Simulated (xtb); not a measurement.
xtb input (GFN-FF):

```bash
xtb mol.xyz --gfnff --opt tight --chrg 1 --uhf 0
```
mol.xyz:
```
7

N     -1.09895445     0.24210559     0.04933160
C      0.18292093     0.38685930    -0.06554635
O      1.06504916    -0.54321309    -0.00639096
H     -1.55012573    -0.65357977     0.20314888
H     -1.70318167     1.05336799    -0.01456906
H      0.59089722     1.37957484    -0.22917117
H      0.73717246    -1.44955323     0.13967593
```

Output:

```
           -------------------------------------------------
          |                Calculation Setup                |
           -------------------------------------------------

          ==================== Thresholds ====================
          CN  :   150.00000
          rep :   500.00000
          disp:  2500.00000
          HB1 :   250.00000
          HB2 :   450.00000

          Pauling EN used:
          Z : 1  EN :  2.20
          Z : 6  EN :  2.55
          Z : 7  EN :  3.04
          Z : 8  EN :  3.44
          electric field strengths (au): 0.000

           -------------------------------------------------
          |           Force Field Initialization            |
           -------------------------------------------------

          distances ...
          ----------------------------------------
          generating topology and atomic info file ...
          pair mat ...
          computing topology distances matrix with Floyd-Warshall algo ...
          making topology EEQ charges ...
          #fragments for EEQ constrain: 1
          ----------------------------------------
          generating topology and atomic info file ...
          pair mat ...
          computing topology distances matrix with Floyd-Warshall algo ...
          making topology EEQ charges ...
          #fragments for EEQ constrain: 1
          rings ...
          # BATM   16
          # H in HB   4
          doing iterative Hueckel for 1 subsystem(s) ...

  atom   neighbors  erfCN metchar sp-hybrid imet pi  qest     coordinates
    1  N       3    2.79   0.00         3    0    1  -0.175   -2.076723    0.457513    0.093223
    2  C       3    2.79   0.00         2    0    1   0.195    0.345670    0.731058   -0.123865
    3  O       2    1.92   0.00         3    0    1  -0.298    2.012651   -1.026524   -0.012077
    4  H       1    0.98   0.00         0    0    0   0.312   -2.929313   -1.235087    0.383896
    5  H       1    0.98   0.00         0    0    0   0.312   -3.218547    1.990577   -0.027532
    6  H       1    0.97   0.00         0    0    0   0.238    1.116634    2.607019   -0.433071
    7  H       1    0.97   0.01         0    0    0   0.416    1.393054   -2.739259    0.263949

          #atoms :   7
          #bonds :   6
          #angl  :   7
          #tors  :   8
          #nmol  :   1
          #optfrag :   1
           -------------------------------------------------
          |                   G F N - F F                   |
          |          A general generic force-field          |
          |                  Version 1.0.3                  |
           -------------------------------------------------
[...]
 single point calculation       ...        0 min,  0.000 sec ( 26.271%)
 optimization log               ...        0 min,  0.000 sec ( 16.237%)
 hessian update                 ...        0 min,  0.000 sec (  1.322%)
 rational function              ...        0 min,  0.000 sec ( 16.939%)

================
 final structure:
================
7
 xtb: 6.7.1
N           -1.11475628679893        0.25815024857388        0.04835461625276
C            0.19163423174996        0.38265561359205       -0.06563090316092
O            1.10808798110088       -0.55831038952797       -0.00756919082886
H           -1.59639207176222       -0.61327370852618        0.20118381152916
H           -1.76619380781277        1.02700861214795       -0.00633910414865
H            0.62827394000724        1.38132328005878       -0.23218892462787
H            0.77312393351584       -1.46199202631851        0.13866856498437

 Bond Distances (Angstroems)
 ---------------------------
N1-C2=1.3173         N1-H4=1.0073         N1-H5=1.0092         C2-N1=1.3173         C2-O3=1.3148         C2-H6=1.1026
O3-C2=1.3148         O3-H7=0.9748         H4-N1=1.0073         H5-N1=1.0092         H6-C2=1.1026         H7-O3=0.9748
 C  H  Rav=1.1026 sigma=0.0000  Rmin=1.1026  Rmax=1.1026     1
 N  H  Rav=1.0083 sigma=0.0009  Rmin=1.0073  Rmax=1.0092     2
 N  C  Rav=1.3173 sigma=0.0000  Rmin=1.3173  Rmax=1.3173     1
 O  H  Rav=0.9748 sigma=0.0000  Rmin=0.9748  Rmax=0.9748     1
 O  C  Rav=1.3148 sigma=0.0000  Rmin=1.3148  Rmax=1.3148     1

 selected bond angles (degree)
 --------------------
H4-N1-C2=124.69                H5-N1-C2=124.30                H5-N1-H4=111.02                O3-C2-N1=128.30
H6-C2-N1=119.43                H6-C2-O3=112.26                H7-O3-C2=115.50

 selected dihedral angles (degree)
 ---------------------------------
O3-C2-N1-H4=  0.00            O3-C2-N1-H5=180.00            H6-C2-N1-H4=180.00            H6-C2-N1-H5=  0.00
H7-O3-C2-N1=  0.00            H7-O3-C2-H6=180.00
           -------------------------------------------------
          |                Final Singlepoint                |
           -------------------------------------------------
         :::::::::::::::::::::::::::::::::::::::::::::::::::::
         ::                     SUMMARY                     ::
         :::::::::::::::::::::::::::::::::::::::::::::::::::::
         :: total energy               0.315927106156 Eh    ::
         :: gradient norm              0.000139823616 Eh/a0 ::
         ::.................................................::
         :: bond energy               -1.103295947232 Eh    ::
         :: angle energy               0.008200475710 Eh    ::
         :: torsion energy             0.000000000000 Eh    ::
         :: repulsion energy           0.059650606059 Eh    ::
         :: electrostat energy         1.352609726750 Eh    ::
         :: dispersion energy         -0.001289714417 Eh    ::
         :: HB energy                  0.000000000000 Eh    ::
         :: XB energy                  0.000000000000 Eh    ::
         :: bonded atm energy          0.000051959286 Eh    ::
         :: external energy            0.000000000000 Eh    ::
         :: add. restraining           0.000000000000 Eh    ::
         :: total charge               1.000000000000 e     ::
         :::::::::::::::::::::::::::::::::::::::::::::::::::::

           -------------------------------------------------
          |                Property Printout                |
           -------------------------------------------------

molecular dipole:
                 x           y           z       tot (Debye)
 q only:       -1.262       0.041       0.089       3.218
           -------------------------------------------------
          |                Geometry Summary                 |
           -------------------------------------------------

      molecular mass/u    :       46.0486070
   center of mass at/Å    :        0.0529787      -0.0083632      -0.0028222
  moments of inertia/u·Å² :        0.7881748E+01   0.4958970E+02   0.5747144E+02
rotational constants/cm⁻¹ :        0.2138819E+01   0.3399422E+00   0.2933219E+00

 * 6 selected distances

     #   Z          #   Z                                           value/Å
     1   7 N        2   6 C                                       1.3172512 (max)
     2   6 C        3   8 O                                       1.3147912
     1   7 N        4   1 H                                       1.0073280
     1   7 N        5   1 H                                       1.0092104
     2   6 C        6   1 H                                       1.1026029
     3   8 O        7   1 H                                       0.9747959 (min)

 * 5 distinct bonds (by element types)

   Z      Z             #   av. dist./Å        max./Å        min./Å
   1 H    6 C           1     1.1026029     1.1026029     1.1026029
   1 H    7 N           2     1.0082692     1.0092104     1.0073280
Note: The following floating-point exceptions are signalling: IEEE_UNDERFLOW_FLAG IEEE_DENORMAL
normal termination of xtb
   6 C    7 N           1     1.3172512     1.3172512     1.3172512
   1 H    8 O           1     0.9747959     0.9747959     0.9747959
   6 C    8 O           1     1.3147912     1.3147912     1.3147912

optimized geometry written to: xtbopt.xyz

           -------------------------------------------------
          | TOTAL ENERGY                0.315927106156 Eh   |
          | GRADIENT NORM               0.000139823616 Eh/α |
           -------------------------------------------------
########################################################################
[WARNING] Runtime exception occurred
-1- gfnff_setup: Could not read topology file.
########################################################################

------------------------------------------------------------------------
------------------------------------------------------------------------
 total:
 SCF:
 ANC optimizer:
```

It need not be the lowest isomer of its formula.
